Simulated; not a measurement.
Reactions of CH$_{4}$FNSi, SMILES `N=C[SiH2]F`.

Gas-phase electronic energies from the program, PBE0-D4/def2-TZVP geometries. CCSD(T)/CBS is the MP2 limit (def2-TZVPP, def2-QZVPP) plus CCSD(T) − MP2 in def2-TZVPP, frozen cores. This one scheme is used for every species, atoms too. DFT in def2-TZVPP. Open shells (•) are unrestricted, without spin–orbit coupling. Spin–orbit coupling would lower the free atoms: a little for C, F, Si. For Ge, Se outer-core shells are correlated without core-valence functions, so the limit isn't a true one: a few kJ/mol of doubt a bond, and 10 to 20 or more in all where bonds break to atoms. Scalar relativity is left out up to krypton. One conformer a species, not always the lowest.

```
                                                                  reaction  PBE0-D4 (kJ/mol)  ωB97X-V (kJ/mol)  CCSD(T)/CBS(def2) (kJ/mol)
                                               `N=C[SiH2]F` → `F[SiH]1CN1`               -12                -5                           1
`N=C[SiH2]F` + `O[SiH](O)C[SiH2]Cl` → `N=C[SiH3]` + `O[Si](O)(F)C[SiH2]Cl`               -31               -29                         -29
           `N=C[SiH2]F` + `N[SiH2][SiH3]` → `F[SiH2]N[SiH2][SiH3]` + `C=N`               -86               -89                         -92
                  `N=C[SiH2]F` + `[OH][GeH3]` → `F[SiH2][O][GeH3]` + `C=N`              -131              -139                        -142
      `N=C[SiH2]F` + `[AlH2][NH][SiH3]` → `F[SiH2][AlH][NH][SiH3]` + `C=N`               -10                -2                          -1
                              `N=C[SiH2]F` + H₂Se → `N=C[SiH2][SeH]` + H–F                57                72                          63
                               `N=C[SiH2]F` + `OCS` → `N=CSCO` + `F[SiH3]`               -20               -14                         -13
                                  `N=C[SiH2]F` → C• + F• + 4 H• + N• + Si•              2928              2959                        2951
                       `N=C[SiH2]F` + `N[SiH3]` → `N=C[SiH2][SiH2]N` + H–F               106               125                         121
                             `N=C[SiH2]F` + `BNC` → `BN(C)[SiH2]F` + `C=N`               -56               -61                         -65
```

Largest T1 diagnostic: 0.014, for `N=CSCO`.

Wall times of runs on species here (2 to 13 atoms): PBE0-D4/def2-TZVPP single point (22 runs), 0.15 to 7.5 s each on 2 to 4 threads, plus one NVIDIA H100 GPU for 2 of the runs; CCSD(T)/def2-TZVPP single point (22 runs), 0.25 s to 4.4 min each on 2 to 4 threads, plus one NVIDIA H100 GPU for 3 of the runs; CCSD(T)/def2-QZVPP single point (7 runs), 0.75 to 49 s each on 2 to 4 threads, plus one NVIDIA H100 GPU for one of the runs; PBE0-D4/def2-TZVP vibrational analysis (14 runs), 1.2 s to 2.2 min each on 2 to 4 threads. They ran on various AMD EPYC, Arm Neoverse and Intel Xeon processors (where recorded). Some hosts and some GPUs were shared, and the program was a development build.
